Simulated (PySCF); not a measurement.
# Two-component Hartree-Fock for Db⁷¹⁺ (dubnium, charge +71)

Start: [Ar] 3d10 4s2 4p4; 4p1/2 filled at m_j = -1/2, +1/2; 4p3/2 filled at m_j = +1/2, +3/2. Calculated with PySCF 2.14 in an even-tempered Gaussian basis (15 s from 15 bohr⁻², ratio 2.8; 14 p from 19 bohr⁻², ratio 2.8; 9 d from 34 bohr⁻², ratio 2.8; 4 f from 80 bohr⁻², ratio 3): generalised Hartree-Fock with the X2C-1e Hamiltonian and a Gaussian nucleus; spin-orbit coupling (SO) screened by Boettger's factors.

```csv
spinor shell,electrons,"ε, screened SO (eV)",weight of nominal j (screened SO),"rms radius, screened SO (bohr)"
1s1/2,2,-166507.7,1.000,0.0123
2s1/2,2,-36822.6,1.000,0.0499
2p1/2,2,-35830.3,1.000,0.0412
3s1/2,2,-13037.1,1.000,0.127
3p1/2,2,-12601.3,1.000,0.119
3p3/2,4,-10703.1,1.000,0.140
3d3/2,4,-10069.6,1.000,0.120
3d5/2,6,-9713.9,1.000,0.125
4s1/2,2,-6253.9,1.000,0.265
4p1/2,2,-6073.3,1.000,0.256
4p3/2,2,-5436.4,1.000,0.280
```

(1) Where does 2p3/2 lie, and what is the 2p spin-orbit splitting (screened SO)?

```json
{"quantity": "E (hartree)", "screened SO": "-35000.52721"}
{"quantity": "M_J", "screened SO": "2"}
{"quantity": "⟨J²⟩", "screened SO": "6.001"}
{"quantity": "⟨L²⟩", "screened SO": "3.601"}
{"quantity": "⟨S²⟩", "screened SO": "1.644"}
```

Each row is a mean over spinors that exchange with the open shell spreads, by up to 27.065 eV (4s1/2).

Breit and QED terms are absent; they matter most for the inner s and p1/2 levels.

Densities and radii are taken from the X2C orbitals without a picture-change correction, which distorts them close to the nucleus.

Answers

(1) At -28251.3 eV, 7579.0 eV above 2p1/2.

Time and hardware: the PySCF run behind this needed 18 s of wall time on one thread of Arm Neoverse V1. The host was shared with other jobs. Work shared with other runs, such as the integrals, isn't counted.
